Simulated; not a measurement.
Isolated molecules relaxed with PBE0-D4/def2-TZVP; ΔE leaves out vibrations. CCSD(T)/CBS is the MP2 limit (def2-TZVPP, def2-QZVPP) plus CCSD(T) − MP2 in def2-TZVPP, frozen cores. This one scheme is used for every species. Functionals use def2-TZVPP. HSE06 is defined as in plane-wave codes. For Br outer-core shells are correlated without core-valence functions, which leaves a few kJ/mol of doubt a bond. Scalar relativity is left out up to krypton. Each species was taken in one conformer, which may not be the lowest.

Reaction (hydrogenolysis of a B–B bond): `CBB(N)Br` + H₂ → `NBBr` + `BC`

Is it downhill or uphill in electronic energy at CCSD(T)/CBS, and by how much? (Estimate.)

The program gave: Downhill: ΔE = -7.9 kcal/mol.

What do these levels give: revPBE-D4, HSE06-D4, ωB97X-V, HF/def2-SVP, CCSD/def2-SVP, SCS-MP2/def2-QZVPP? (Estimate.)

The calculation gave: revPBE-D4 -4.3, HSE06-D4 -6.9, ωB97X-V -8.7, HF/def2-SVP -16.0, CCSD/def2-SVP -10.7, SCS-MP2/def2-QZVPP -9.5 kcal/mol.

What do rigid-rotor, harmonic-oscillator terms from PBE0-D4/def2-TZVP frequencies (298.15 K, 1 bar) make of the CCSD(T)/CBS value? (Best estimate.)

The calculation gave: ΔZPE = +3.5 kcal/mol, ΔH = -5.7 kcal/mol, ΔS = 35 J/(mol·K), ΔG = -8.1 kcal/mol.

Largest T1 diagnostic among the species: 0.010.

From r2SCAN to r2SCAN0 (25 % exact exchange), in def2-TZVPP and without D4, ΔE moves by −1.3 kcal/mol. At CCSD(T), def2-SVP lies −1.8 kcal/mol from the extrapolated value and def2-TZVPP −0.6 kcal/mol.

Wall-clock times of runs on species here (2 to 11 atoms): revPBE-D4/def2-TZVPP single point (4 runs), 0.1 to 2.4 s each; PBE-D4/def2-TZVPP single point (4 runs), 0.1 to 2.9 s each; PBE0-D4/def2-TZVP relaxation (4 runs), 0.15 to 49 s each; PBE0-D4/def2-TZVP vibrational analysis (4 runs), 0.15 s to 3.3 min each. They ran on 2 to 4 threads of Arm Neoverse V1 (where recorded). Some hosts were shared, so the times are rough. The program was a development build.
